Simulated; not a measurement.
Ionisation ladder of barium, from Ba to Ba6+. Each ion is in the ground configuration listed by NIST, and IE = E(next ion) - E(this ion). All-electron calculation, Dirac Kohn-Sham, BLYP, spin-unpolarised, spherical densities, point nucleus; open shells are shared between the two j in proportion to 2j + 1. Program: a radial shooting solver on a logarithmic mesh with Libxc functionals.

species,configuration,E (hartree),"IE, Delta-SCF (eV)",-e(HOMO) (eV),HOMO,<r> HOMO (bohr),"IE, NIST (eV)",kind,error (eV)
Ba,[Xe] 6s2,-8140.0463,5.272,3.070,6s1/2,4.77,5.212,exp.,+0.060
Ba+,[Xe] 6s1,-8139.8526,10.061,7.582,6s1/2,4.31,10.004,exp.,+0.058
Ba2+,[Xe],-8139.4828,36.309,30.025,5p3/2,1.92,35.844,exp.,+0.465
Ba3+,[Kr] 4d10 5s2 5p5,-8138.1485,47.868,41.218,5p3/2,1.86,47.0,semi-emp.,+0.868
Ba4+,[Kr] 4d10 5s2 5p4,-8136.3894,59.990,53.007,5p3/2,1.80,58,theory,+1.990
Ba5+,[Kr] 4d10 5s2 5p3,-8134.1848,72.609,65.323,5p3/2,1.75,71,theory,+1.609
Ba6+,[Kr] 4d10 5s2 5p2,-8131.5165,85.673,78.107,5p3/2,1.70,86,theory,-0.327

Reference values: NIST Atomic Spectra Database (exp. = measured, semi-emp. = semi-empirical, theory = theoretical value adopted there). The ionisation energy per charge of the ion left behind rises most, in proportion, at Ba2+ ([Xe]), from 5.031 to 12.103 eV. Against the entries that are not theoretical the mean signed error is +1.2 % and the largest +1.8 %. Spin polarisation and multiplet splitting are left out, so open shells lie too high by an amount that depends on their filling. Sharing an open shell by 2j + 1 raises it above the true ground level by a part of the spin-orbit splitting, which enters the differences from NIST.

Beside tabulated values, note that spin-unpolarised runs miss the spin-polarisation part of the exchange energy of open shells.

Timing: 8 timed runs behind this needed 0.14 to 3.5 s of wall time each (median 0.14 s), on one thread (processor not recorded).
